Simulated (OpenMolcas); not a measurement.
## Pa3+ in a point-charge field

Pa3+ among 6 point charges of -0.5 e arranged as a trigonal antiprism (D3d), 2.64 Å from the ion, with a polar angle of 50.4° against the regular 54.74°.
```
   0.0000    2.0329    1.6843  -0.50
  -1.7605   -1.0164    1.6843  -0.50
   1.7605   -1.0164    1.6843  -0.50
   0.0000   -2.0329   -1.6843  -0.50
   1.7605    1.0164   -1.6843  -0.50
  -1.7605    1.0164   -1.6843  -0.50
```

```yaml
Program: OpenMolcas
Method: "SS-CASPT2, IPEA 0.25 Eh, imaginary shift 0.1 Eh (closed shells correlated: 6s 6p)"
Basis: ANO-RCC-VDZP [8s7p5d3f1g]
Scalar_Hamiltonian: DKH2, point nucleus
Active_space: 2 electrons in 7 orbitals (5f)
State_averaging: 2S+1 = 3 even, 21 roots; 2S+1 = 1 even, 28 roots kept (CI in the orbitals of an earlier block)
Spin-orbit_coupling: state interaction with AMFI integrals over the reference wave functions
```

The lowest spin-free states (labels of D3, the rotations of D3d), above the lowest:

| State | Degeneracy | E (cm-1) | Free-ion L (%) |
| --- | --- | --- | --- |
| 3E | 2 | 0 | H (100) |
| 3E | 2 | 93 | H (100) |
| 3A2 | 1 | 97 | H (99) |
| 3E | 2 | 440 | H (99) |
| 3A1 | 1 | 470 | H (99) |
| 3E | 2 | 770 | H (99) |
| 3A2 | 1 | 840 | H (99) |
| 3A2 | 1 | 3230 | F (99) |
| 3A1 | 1 | 3340 | F (99) |
| 3A2 | 1 | 3440 | F (99) |
| 3E | 2 | 3510 | F (99) |
| 1E | 2 | 3610 | G (100) |
| 3E | 2 | 3640 | F (99) |
| 1E | 2 | 3970 | G (100) |
| 1A2 | 1 | 4110 | G (100) |
| 1A1 | 1 | 4170 | G (100) |
| 1E | 2 | 4170 | G (100) |
| 1A1 | 1 | 4290 | G (100) |
| 1A1 | 1 | 9310 | D (99) |
| 1E | 2 | 10130 | D (99) |

The lowest levels with spin-orbit coupling:

```json
{"E (cm-1)": "0", "Degeneracy": "2", "Label": "E", "2S+1": "3 (89 %)", "J": "4.00", "|mJ| (%)": "4 (92)", "g": "0.00 0.00 6.18"}
{"E (cm-1)": "30", "Degeneracy": "1", "Label": "A1", "2S+1": "3", "J": "4.00", "|mJ| (%)": "3 (89)", "g": ""}
{"E (cm-1)": "150", "Degeneracy": "1", "Label": "A2", "2S+1": "3", "J": "4.00", "|mJ| (%)": "3 (100)", "g": ""}
{"E (cm-1)": "300", "Degeneracy": "2", "Label": "E", "2S+1": "3 (89 %)", "J": "4.00", "|mJ| (%)": "2 (93)", "g": "0.00 0.00 2.78"}
{"E (cm-1)": "530", "Degeneracy": "2", "Label": "E", "2S+1": "3 (89 %)", "J": "4.00", "|mJ| (%)": "1 (88)", "g": "0.00 0.00 1.52"}
{"E (cm-1)": "660", "Degeneracy": "1", "Label": "A1", "2S+1": "3 (89 %)", "J": "4.00", "|mJ| (%)": "0 (89)", "g": ""}
{"E (cm-1)": "4420", "Degeneracy": "1", "Label": "A1", "2S+1": "3 (86 %)", "J": "2.07", "|mJ| (%)": "0 (99)", "g": ""}
{"E (cm-1)": "4440", "Degeneracy": "2", "Label": "E", "2S+1": "3 (88 %)", "J": "2.13", "|mJ| (%)": "2 (87)", "g": "0.00 0.00 2.46"}
{"E (cm-1)": "4640", "Degeneracy": "2", "Label": "E", "2S+1": "3 (89 %)", "J": "2.16", "|mJ| (%)": "1 (87)", "g": "0.00 0.00 1.00"}
{"E (cm-1)": "5120", "Degeneracy": "2", "Label": "E", "2S+1": "3", "J": "4.94", "|mJ| (%)": "5 (84)", "g": "0.00 0.00 8.20"}
{"E (cm-1)": "5150", "Degeneracy": "2", "Label": "E", "2S+1": "3", "J": "4.98", "|mJ| (%)": "4 (82)", "g": "0.00 0.00 5.77"}
{"E (cm-1)": "5290", "Degeneracy": "1", "Label": "A1", "2S+1": "3", "J": "4.96", "|mJ| (%)": "3 (99)", "g": ""}
{"E (cm-1)": "5300", "Degeneracy": "1", "Label": "A2", "2S+1": "3", "J": "4.99", "|mJ| (%)": "3 (87)", "g": ""}
{"E (cm-1)": "5550", "Degeneracy": "2", "Label": "E", "2S+1": "3", "J": "4.97", "|mJ| (%)": "2 (91)", "g": "0.00 0.00 3.76"}
{"E (cm-1)": "5670", "Degeneracy": "2", "Label": "E", "2S+1": "3", "J": "4.97", "|mJ| (%)": "1 (91)", "g": "0.00 0.00 2.18"}
{"E (cm-1)": "5770", "Degeneracy": "1", "Label": "A2", "2S+1": "3", "J": "4.99", "|mJ| (%)": "0 (87)", "g": ""}
{"E (cm-1)": "8010", "Degeneracy": "2", "Label": "E", "2S+1": "1 (51 %)", "J": "4.02", "|mJ| (%)": "4 (92)", "g": "0.00 0.00 8.11"}
{"E (cm-1)": "8290", "Degeneracy": "1", "Label": "A2", "2S+1": "3 (53 %)", "J": "4.04", "|mJ| (%)": "3 (96)", "g": ""}
{"E (cm-1)": "8310", "Degeneracy": "2", "Label": "E", "2S+1": "3 (52 %)", "J": "4.00", "|mJ| (%)": "2 (83)", "g": "0.00 0.00 2.96"}
{"E (cm-1)": "8340", "Degeneracy": "1", "Label": "A1", "2S+1": "3 (85 %)", "J": "3.40", "|mJ| (%)": "3 (98)", "g": ""}
```

Powder χT (cm3 K/mol): 1.22 at 2 K, 1.31 at 10 K, 1.4 at 50 K, 1.49 at 100 K, 1.58 at 200 K, 1.63 at 300 K. The effective moment at 300 K is 2.828 √(χT) = 3.61 μB.

Hund's rules give f2 the level 3H4 with g = 0.800, so an isolated free-ion multiplet has χT = g² J(J+1) / 8 = 1.600 cm3 K/mol. The computed 1.631 at 300 K differs by +2 %, through the field's splitting, the mixing of terms and any other multiplet in reach.

Roots that are degenerate in the reference are averaged as groups; the widest CASPT2 spread within a group is 83 cm-1 (the 2-fold group of multiplicity 3 near 0 cm-1 above the lowest state of its run). Shifts and gaps below about the spread of the groups concerned are not significant. Over all roots computed the reference weight is 0.85 to 0.94; the roots of lowest weight are the least certain, and an intruder state may touch them. This is an electrostatic model: the charges have no orbitals. No measured value stands beside these numbers.

With an even number of electrons the g values are those of a degenerate or nearly degenerate non-Kramers pair.

Time and hardware: the OpenMolcas run behind this needed 12 s on one thread (processor not recorded). Command: `OMP_NUM_THREADS=1 MOLCAS_MEM=2252 MOLCAS_PROJECT=a pymolcas a.inp > a.log`.
